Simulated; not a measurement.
Reactions of C$_{2}$H$_{6}$F$_{2}$Si (`CC(F)[SiH2]F`).

Isolated molecules relaxed with PBE0-D4/def2-TZVP; ΔE leaves out vibrations. CCSD(T)/CBS adds triple-zeta CCSD(T) − MP2 to the extrapolated MP2 energy (def2 sets, frozen cores). This one scheme is used for every species. For Ge outer-core shells are correlated without core-valence functions, which leaves a few kJ/mol of doubt a bond. Scalar relativity is left out up to krypton. Each species was taken in one conformer, which may not be the lowest.

Question: Order these by ΔE at CCSD(T)/CBS, lowest first. (An estimate is asked.)
A. `CC(F)[SiH2]F` → `CCF` + `F[SiH]`
B. `CC(F)[SiH2]F` + NH₃ → `CC(F)[SiH2]N` + H–F
C. `CC(F)[SiH2]F` → `FC[SiH2]CF`
D. `CC(F)[SiH2]F` → `C[SiH2]C(F)F`
E. `CC(F)[SiH2]F` + `O=C(O)O[SiH3]` → `O=C(O[SiH3])[SiH2]F` + `CC(O)F`
F. `CC(F)[SiH2]F` → `C[Si](C)(F)F`
G. `CC(F)[SiH2]F` + `C=N` → `CC(F)C=N` + `F[SiH3]`
H. `CC(F)[SiH2]F` + `C#[C][GeH2][SiH3]` → `CC(F)[SiH2][SiH3]` + `C#[C][GeH2][F]`

Answer: F (-78.1 kcal/mol), G (-3.0 kcal/mol), E (+6.6 kcal/mol), B (+19.6 kcal/mol), H (+22.4 kcal/mol), D (+39.1 kcal/mol), A (+43.2 kcal/mol), C (+52.5 kcal/mol).

Largest T1 diagnostic: 0.015, for `O=C(O[SiH3])[SiH2]F`.

Wall-clock times of runs on species here (2 to 14 atoms): PBE0-D4/def2-TZVP relaxation (18 runs), 0.76 to 64 s each; PBE0-D4/def2-TZVP vibrational analysis (10 runs), 1.2 s to 3.9 min each. They ran on 2 to 4 threads of various AMD EPYC, Arm Neoverse and Intel Xeon processors (where recorded). Some hosts were shared, and the program was a development build.
